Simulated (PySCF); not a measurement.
Si(CCH)(Cl)(Me)2 (C₄H₇ClSi), SMILES C#C[Si](C)(C)Cl. Heavy atoms are numbered as in [CH:1]#[C:2][Si:3]([CH3:4])([CH3:5])[Cl:6]. Hydrogens are named by the atom that carries them.

The structure is a stationary point at B3LYP-D3(BJ)/def2-SVP.

All values below come from PBE/def2-TZVP run with PySCF.

ESP charges are fitted to the potential on shells at 1.4 to 2.0 van der Waals radii. Atomic charges (e), one atom of each kind:

```
atom      ESP fit  meta-Löwdin    IAO  Mulliken  Löwdin
--------  -------  -----------  -----  --------  ------
C1 (CH)     -0.31        -0.15  -0.18     -0.13   -0.09
C2          -0.19        -0.29  -0.33       ___   -0.18
Si3          0.73         0.94   1.10      0.38   -0.06
C4 (CH3)    -0.75        -0.61  -0.74     -0.45   -0.43
Cl6         -0.23        -0.31  -0.33     -0.24    0.22
H on C1      0.29         0.18   0.20       ___    0.13
H on C4      0.19         0.14   0.17       ___    0.14
```

Task: Complete the blanks. (The exact figures need the calculation; the answer reports its results.)

Result: 
- C2, Mulliken: -0.13
- H on C1, Mulliken: 0.17
- H on C4, Mulliken: 0.15

Computed Mayer and Wiberg (Löwdin basis) orders of the bonds:
| bond | Mayer | Wiberg |
|---|---|---|
| C1–C2 | 2.62 | 2.99 |
| C2–Si3 | 1.03 | 1.11 |
| Si3–C4 | 1.01 | 1.19 |
| Si3–C5 | 1.01 | 1.19 |
| Si3–Cl6 | 1.16 | 1.71 |
